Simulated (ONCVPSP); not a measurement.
**LDA (Perdew-Wang 92) ONCV dataset for Lu (Z = 71), scalar-relativistic all-electron reference.**

The input file (ONCVPSP 4.0.1):

```
# ATOM AND REFERENCE CONFIGURATION
# atsym  z   nc   nv     iexc    psfile
  Lu 71.00    9    5  -001012      upf
#
#   n    l    f
    1    0    2.00
    2    0    2.00
    2    1    6.00
    3    0    2.00
    3    1    6.00
    3    2   10.00
    4    0    2.00
    4    1    6.00
    4    2   10.00
    4    3   14.00
    5    0    2.00
    5    1    6.00
    5    2    1.50
    6    0    1.50
#
# PSEUDOPOTENTIAL AND OPTIMIZATION
# lmax
    3
#
#   l,   rc,      ep,       ncon, nbas, qcut
    0    2.05    0.00    4    9    6.50
    1    1.80    0.00    3    6    7.20
    2    2.60    0.00    5    9    4.90
    3    0.85    0.00    4    9   17.40
#
# LOCAL POTENTIAL
# lloc, lpopt,  rc(5),   dvloc0
    3    5    0.85    0.00
#
# VANDERBILT-KLEINMAN-BYLANDER PROJECTORs
# l, nproj, debl
    0    2    0.30
    1    2    2.40
    2    2    1.20
    3    0    3.70
#
# MODEL CORE CHARGE
# icmod, fcfact, rcfact
    3    5.00    1.30
#
# LOG DERIVATIVE ANALYSIS
# epsh1, epsh2, depsh
   -4.00    5.00    0.02
#
# OUTPUT GRID
# rlmax, drl
    6.00    0.01
#
# TEST CONFIGURATIONS
# ncnf
    4
# nvcnf
#   n    l    f
    5
    4    3   14.00
    5    0    2.00
    5    1    6.00
    5    2    1.00
    6    0    2.00
#
    5
    4    3   14.00
    5    0    2.00
    5    1    6.00
    5    2    1.00
    6    0    1.00
#
    5
    4    3   14.00
    5    0    2.00
    5    1    6.00
    5    2    1.00
    6    0    0.00
#
    5
    4    3   14.00
    5    0    2.00
    5    1    6.00
    5    2    2.00
    6    0    1.00
#
```

Command:

```bash
oncvpsp.x < Lu.dat > Lu.out
```

The program printed (shortened: citation, most of the input echo, consistency checks and plot data are left out):

```
ONCVPSP  (Optimized Norm-Conservinng Vanderbilt PSeudopotential)
scalar-relativistic version 4.0.1

#   n    l    f        energy (Ha)
    1    0    2.00    -2.3222251E+03
    2    0    2.00    -3.9532213E+02
    2    1    6.00    -3.4790490E+02
    3    0    2.00    -8.9552738E+01
    3    1    6.00    -7.5325910E+01
    3    2   10.00    -5.8217828E+01
    4    0    2.00    -1.7787214E+01
    4    1    6.00    -1.3116617E+01
    4    2   10.00    -7.0249272E+00
    4    3   14.00    -3.4006157E-01
    5    0    2.00    -2.2275405E+00
    5    1    6.00    -1.1483154E+00
    5    2    1.50    -6.0895207E-02
    6    0    1.50    -1.7144026E-01

Reference configufation results
  iterations    31
  all-electron total energy (Ha)   -1.45544683D+04

Begin loop to  construct optimized pseudo wave functions
and semi-local pseudopoentials for all angular momenta

Calculating optimized projector #   1

 for l=   0

    Fraction of norm inside rc  0.972038
    Optimizing pswf for qcut=   6.51 a_B^-1,  ecut=  21.17 Ha
    Residual kinetic energy error=  3.20D-07 Ha

    Energy error per electron        Cutoff
         Ha          eV             Ha
         0.01000     0.27211        8.75
         0.00100     0.02721       13.04
         0.00010     0.00272       16.01
         0.00001     0.00027       18.35

Calculating optimized projector #   2

 for l=   0

    Fraction of norm inside rc  0.076458
    Optimizing pswf for qcut=   6.51 a_B^-1,  ecut=  21.17 Ha
    Residual kinetic energy error=  5.64D-07 Ha

    Energy error per electron        Cutoff
         Ha          eV             Ha
         0.01000     0.27211        3.86
         0.00100     0.02721       11.89
         0.00010     0.00272       15.61
         0.00001     0.00027       18.37

   Wellstate for l =  1  n =  7
     eigenvalue =   1.2517
     asymptotic potential =   1.7517
     half-point radius =  4.2864

Calculating optimized projector #   1

 for l=   1

    Fraction of norm inside rc  0.811807
    Optimizing pswf for qcut=   7.19 a_B^-1,  ecut=  25.85 Ha
    Residual kinetic energy error=  2.32D-06 Ha

    Energy error per electron        Cutoff
         Ha          eV             Ha
         0.01000     0.27211        6.96
         0.00100     0.02721       15.57
         0.00010     0.00272       20.03
         0.00001     0.00027       23.34

Calculating optimized projector #   2

 for l=   1

    Fraction of norm inside rc  0.073853
    Optimizing pswf for qcut=   7.19 a_B^-1,  ecut=  25.85 Ha
    Residual kinetic energy error=  3.66D-06 Ha

    Energy error per electron        Cutoff
         Ha          eV             Ha
         0.01000     0.27211        6.64
         0.00100     0.02721       15.61
         0.00010     0.00272       20.85
         0.00001     0.00027       24.31

   Wellstate for l =  2  n =  7
     eigenvalue =   1.1391
     asymptotic potential =   1.6391
     half-point radius =  5.6047

Calculating optimized projector #   1

 for l=   2

    Fraction of norm inside rc  0.492462
    Optimizing pswf for qcut=   4.90 a_B^-1,  ecut=  11.98 Ha
    Residual kinetic energy error=  4.37D-05 Ha

    Energy error per electron        Cutoff
         Ha          eV             Ha
         0.01000     0.27211        6.81
         0.00100     0.02721        9.23
         0.00010     0.00272       11.42
         0.00001     0.00027       24.81

Calculating optimized projector #   2

 for l=   2

    Fraction of norm inside rc  0.146318
    Optimizing pswf for qcut=   4.90 a_B^-1,  ecut=  11.98 Ha
    Residual kinetic energy error=  1.76D-04 Ha

    Energy error per electron        Cutoff
         Ha          eV             Ha
         0.01000     0.27211        7.93
         0.00100     0.02721       10.45
         0.00010     0.00272       12.53
         0.00001     0.00027       27.99

Calculating optimized projector #   1

 for l=   3

    Fraction of norm inside rc  0.722256
    Optimizing pswf for qcut=  17.39 a_B^-1,  ecut= 151.25 Ha
    Residual kinetic energy error=  8.00D-04 Ha

    Energy error per electron        Cutoff
         Ha          eV             Ha
         0.01000     0.27211      131.56
         0.00100     0.02721      149.49
         0.00010     0.00272      445.78
         0.00001     0.00027      617.09

Construct Vanderbilt / Kleinmman-Bylander projectors

B matrix Hermiticity error, ll=   0
   1   2    2.0866E-04

  Orthonormal projector coefficients  3.8211E+01  1.3522E+00

B matrix Hermiticity error, ll=   1
   1   2   -2.7143E-04

  Orthonormal projector coefficients  2.7829E+01  1.1562E+00

B matrix Hermiticity error, ll=   2
   1   2   -6.1753E-05

  Orthonormal projector coefficients -1.3259E+01  5.3182E+00

Model core correction analysis
  based on d2Exc/dn_idn_j

d2excae - all-electron derivatives

   -2.075749D-02   -1.159689D-02   -8.615118D-03   -2.317030D-03
   -1.039143D-03
   -1.159676D-02   -2.417862D-02   -2.134211D-02   -6.587545D-03
   -1.734997D-03
   -8.615009D-03   -2.134208D-02   -2.178329D-02   -9.723516D-03
   -3.356952D-03
   -2.316976D-03   -6.587547D-03   -9.723412D-03   -1.639534D-02
   -1.732788D-02
   -1.039069D-03   -1.734949D-03   -3.356603D-03   -1.732287D-02
   -2.442561D-02

d2excps - pseudofunction derivatives with no core correction

   -4.060168D-02   -1.972420D-02   -1.173378D-02   -2.446663D-03
   -1.614279D-03
   -1.972424D-02   -2.381767D-02   -2.109588D-02   -6.511814D-03
   -1.790196D-03
   -1.173372D-02   -2.109579D-02   -2.258639D-02   -1.001715D-02
   -3.357669D-03
   -2.446614D-03   -6.511798D-03   -1.001706D-02   -1.660742D-02
   -1.733728D-02
   -1.614220D-03   -1.790157D-03   -3.357321D-03   -1.733227D-02
   -2.443093D-02

rms 2nd derivative error    4.678377E-03

rmatch, rhocmatch    0.7060   38.4421

Teter function model core charge with specified parameters

d2excps - pseudofunction derivatives with core correction

   -2.857087D-02   -1.526687D-02   -9.912480D-03   -2.293520D-03
   -1.282111D-03
   -1.526681D-02   -2.078392D-02   -1.960528D-02   -6.344212D-03
   -1.584715D-03
   -9.912379D-03   -1.960517D-02   -2.163909D-02   -9.897734D-03
   -3.266693D-03
   -2.293466D-03   -6.344187D-03   -9.897632D-03   -1.658989D-02
   -1.732787D-02
   -1.282040D-03   -1.584660D-03   -3.266343D-03   -1.732286D-02
   -2.441625D-02

rms 2nd derivative error    2.091211E-03

Pseudoatom total energy -272.823260

Diagnostic tests using Vanderbilt-Kleinman-Bylander pseudopotentials
  1 or more projectors used as specified by nproj input data

   l    rcore       rmatch      e in        delta e   norm test  slope test

   0   2.0599804   2.1225259  -2.2275405   0.0000015   1.0001693   1.0001567
   0   2.0599804   2.1225259  -0.1714403   0.0000014   1.0000253   1.0000206

   1   1.8059575   1.8607902  -1.1483154   0.0000038   1.0001260   1.0001423
   1   1.8059575   1.8607902   1.2516846   0.0000476   1.0003064   1.0003064

   2   2.6012634   2.6802434  -0.0608952  -0.0000001   1.0000287   1.0000221
   2   2.6012634   2.6802434   1.1391048   0.0000069   1.0001404   1.0001404

   3   0.8549878   0.8809471  -0.3400616   0.0000617   1.0000159   0.9999404

 Testing for bound ghosts
   n   l    E NL Schr. Eq   E Basis Diag.   E Cutoff

       0                      -28.577244     82.80  WARNING - GHOST(-)
   1   0       -2.227539       -2.223575     82.80
   2   0       -0.171439       -0.143094     82.80

       1                      -12.259127     47.59  WARNING - GHOST(-)
   2   1       -1.148312       -1.143174     47.59

       2                      -23.127483     65.41  WARNING - GHOST(-)
   3   2       -0.060895       -0.056093     65.41

 Testing for highly-localized positive-energy ghosts
       l    <radius>/rc     E Basis Diag.   E Cutoff

       0        0.670181        3.565065     82.80  WARNING - GHOST(+)

Test configuration 0

   n   l     f        eae           eps        diff
   1   0  2.0000-2322.22507718
   2   0  2.0000 -395.32212913
   2   1  6.0000 -347.90489590
   3   0  2.0000  -89.55273783
   3   1  6.0000  -75.32591029
   3   2 10.0000  -58.21782781
   4   0  2.0000  -17.78721414
   4   1  6.0000  -13.11661735
   4   2 10.0000   -7.02492720
   4   3 14.0000   -0.34006157   -0.33999988    6.17D-05
   5   0  2.0000   -2.22754050   -2.22753899    1.51D-06
   5   1  6.0000   -1.14831542   -1.14831164    3.79D-06
   5   2  1.5000   -0.06089521   -0.06089533   -1.25D-07
   6   0  1.5000   -0.17144026   -0.17143883    1.43D-06

    Total energies and differences
      AE_ref= -1.45544683D+04  AE_tst= -1.45544683D+04  dif=  0.00D+00
      PS_ref= -2.72823260D+02  PS_tst= -2.72823260D+02  dif=  2.84D-13
      PSP excitation error= -2.84D-13

Test configuration 1

   n   l     f        eae           eps        diff
   1   0  2.0000-2322.24401022
   2   0  2.0000 -395.34228848
   2   1  6.0000 -347.92501309
   3   0  2.0000  -89.57247164
   3   1  6.0000  -75.34564769
   3   2 10.0000  -58.23769575
   4   0  2.0000  -17.80721084
   4   1  6.0000  -13.13671423
   4   2 10.0000   -7.04521596
   4   3 14.0000   -0.36053176   -0.35907820    1.45D-03
   5   0  2.0000   -2.24892546   -2.24831137    6.14D-04
   5   1  6.0000   -1.16815000   -1.16813668    1.33D-05
   5   2  1.0000   -0.07043607   -0.07051073   -7.47D-05
   6   0  2.0000   -0.17645374   -0.17642446    2.93D-05

    Total energies and differences
      AE_ref= -1.45544683D+04  AE_tst= -1.45545224D+04  dif= -5.41D-02
      PS_ref= -2.72823260D+02  PS_tst= -2.72877427D+02  dif= -5.42D-02
      PSP excitation error=  4.33D-05

Test configuration 2

   n   l     f        eae           eps        diff
   1   0  2.0000-2322.49614261
   2   0  2.0000 -395.59307610
   2   1  6.0000 -348.17588186
   3   0  2.0000  -89.82281285
   3   1  6.0000  -75.59599748
   3   2 10.0000  -58.48803200
   4   0  2.0000  -18.05772098
   4   1  6.0000  -13.38727143
   4   2 10.0000   -7.29579074
   4   3 14.0000   -0.61103807   -0.61068870    3.49D-04
   5   0  2.0000   -2.49978244   -2.49937036    4.12D-04
   5   1  6.0000   -1.41861509   -1.41855033    6.48D-05
   5   2  1.0000   -0.29946082   -0.29948883   -2.80D-05
   6   0  1.0000   -0.38539707   -0.38537609    2.10D-05

    Total energies and differences
      AE_ref= -1.45544683D+04  AE_tst= -1.45542440D+04  dif=  2.24D-01
      PS_ref= -2.72823260D+02  PS_tst= -2.72598986D+02  dif=  2.24D-01
      PSP excitation error= -1.54D-05

Test configuration 3

psatom: WARNING lschvkbb convergence error n,l,iter=   3   2   4
ea(ii),et,emin,emax -6.620491E-02 -7.282540E-02 -7.282540E-02 -7.282540E-02
run_config: WARNING for fully non-local PS atom, stg. 1
 WARNING no output for configuration 4

Test configuration 4

   n   l     f        eae           eps        diff
   1   0  2.0000-2322.21092512
   2   0  2.0000 -395.30684957
   2   1  6.0000 -347.88965831
   3   0  2.0000  -89.53777367
   3   1  6.0000  -75.31094378
   3   2 10.0000  -58.20275221
   4   0  2.0000  -17.77201444
   4   1  6.0000  -13.10133153
   4   2 10.0000   -7.00947270
   4   3 14.0000   -0.32441983   -0.32564029   -1.22D-03
   5   0  2.0000   -2.21102578   -2.21161835   -5.93D-04
   5   1  6.0000   -1.13310616   -1.13315753   -5.14D-05
   5   2  2.0000   -0.05449704   -0.05446772    2.93D-05
   6   0  1.0000   -0.16836982   -0.16841613   -4.63D-05

    Total energies and differences
      AE_ref= -1.45544683D+04  AE_tst= -1.45544122D+04  dif=  5.61D-02
      PS_ref= -2.72823260D+02  PS_tst= -2.72767097D+02  dif=  5.62D-02
      PSP excitation error= -8.89D-05
```

Note: ghosts flagged at negative energy: s at -777.6 eV, p at -333.6 eV, d at -629.3 eV; GHOST(+) flagged for s at 97.0 eV. A true bound ghost makes a file unfit for plane-wave use.

The run took about 5.1 s on one core of a shared server CPU.
